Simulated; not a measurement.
Results of a calculation; reference values are marked as such.
Cm LXI, 36 electrons, occupied as [Kr]. Level of theory: Dirac Kohn-Sham, relativistic LDA (MacDonald-Vosko exchange, VWN5 correlation), spin-unpolarised, spherical densities, finite nucleus; Fermi nuclear charge, rms radius 5.8153 fm (a radial shooting solver on a logarithmic mesh with Libxc functionals).

Unscreened Slater integrals over Kohn-Sham orbitals (hartree). Large and small components are both included.

integral           value
F0(4p3/2,4p3/2)   3.0509
F2(4p3/2,4p3/2)   1.5667
F0(4p3/2,4p1/2)   3.1857
G2(4p3/2,4p1/2)   1.5274
F0(4p3/2,4s1/2)   3.1556
G1(4p3/2,4s1/2)   2.0512
F0(4p3/2,3d5/2)   3.8643
F2(4p3/2,3d5/2)   1.1363
G1(4p3/2,3d5/2)  0.36072
G3(4p3/2,3d5/2)  0.36906
F0(4p1/2,4p1/2)   3.3525
F0(4p1/2,4s1/2)   3.3134
G1(4p1/2,4s1/2)   2.1734
F0(4p1/2,3d5/2)   4.1668
G3(4p1/2,3d5/2)  0.42858
F0(4s1/2,4s1/2)   3.2794
F0(4s1/2,3d5/2)   4.0789
G2(4s1/2,3d5/2)  0.40666
F0(3d5/2,3d5/2)   6.9411
F2(3d5/2,3d5/2)   3.5729
F4(3d5/2,3d5/2)   2.3074

The calculation behind this needed 0.09 s of wall time on one thread (processor not recorded).
